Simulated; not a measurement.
Results of a calculation; reference values are marked as such.
Species: Zr VI. Configuration: [Ar] 3d10 4s1 4p6 (not the ground configuration). Level of theory: Dirac Kohn-Sham, relativistic LDA (MacDonald-Vosko exchange, VWN5 correlation), spin-unpolarised, spherical densities, finite nucleus; Fermi nuclear charge, rms radius 4.2694 fm (a radial shooting solver on a logarithmic mesh with Libxc functionals).

X-ray form factor f0, the Fourier transform of the density (f0(0) = 35):

| sin(theta)/lambda (1/angstrom) | f0 (electrons) |
|---|---|
| 0.05 | 34.685 |
| 0.1 | 33.784 |
| 0.15 | 32.412 |
| 0.2 | 30.726 |
| 0.25 | 28.894 |
| 0.3 | 27.054 |
| 0.4 | 23.701 |
| 0.5 | 20.955 |
| 0.6 | 18.698 |
| 0.8 | 14.954 |
| 1 | 11.857 |
| 1.25 | 9.010 |
| 1.5 | 7.253 |
| 2 | 5.560 |

Timing: the run behind this took 0.2 s on one thread (processor not recorded).
